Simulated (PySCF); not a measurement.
A species of formula C9H8ClN has this rotational fingerprint, computed with PBE0-D3(BJ)/def2-SVP geometry optimisation, gas phase in PySCF:

| Item | Value |
| --- | --- |
| Rotational constants | A = 1842, B = 706.4, C = 512.2 MHz |
| Dipole components | \|μa\| = 1.44 D, \|μb\| = 1.81 D, \|μc\| = 0.00 D |
| Inertial defect | -3.18 u·Å² |
| κ | -0.71 |

Question: Which structure is it? (One computed conformer of each.)
A. `[CH3:1][C:2]#[C:3][CH2:4][c:5]1[cH:6][cH:7][n:8][cH:9][c:10]1[Cl:11]` with C3–C4–C5–C6 0°
B. `Clc1cc(n2cccc2c1)C`
C. `[CH2:1]=[CH:2]/[N:3]=[CH:4]/[c:5]1[cH:6][cH:7][cH:8][cH:9][c:10]1[Cl:11]` with C1–C2–N3–C4 180°, N3–C4–C5–C6 0°

Answer: B. It is Cc1cc(Cl)cc2cccn12, an asymmetric top, point group Cs. The candidates at the same level (rigid rotor, commonest isotopes):

| SMILES | A (MHz) | B (MHz) | C (MHz) | μa (D) | μb (D) | μc (D) | Δ (u·Å²) | point group | rotor |
| --- | --- | --- | --- | --- | --- | --- | --- | --- | --- |
| CC#CCc1ccncc1Cl | 1540 | 555.6 | 410.4 | 2.81 | 0.52 | 0.00 | -6.27 | – | asymmetric top |
| Cc1cc(Cl)cc2cccn12 | 1842 | 706.4 | 512.2 | 1.44 | 1.81 | 0.00 | -3.18 | Cs | asymmetric top |
| C=C/N=C/c1ccccc1Cl | 1516 | 590.6 | 425.0 | 0.76 | 0.40 | 0.00 | 0.00 | Cs | asymmetric top |

`CC#CCc1ccncc1Cl` has B 21 % too low; `C=C/N=C/c1ccccc1Cl` has A 18 % too low. In the right answer the mirror of this Cs structure is the ab plane, so μc vanishes by symmetry. No structure here is proved a minimum.

Cost: 3 timed runs behind this (PBE0-D3(BJ)/def2-SVP geometry optimisation; inputs of 19 atoms) took 2.8 to 5.1 min of wall time each, on one thread (processor not recorded).
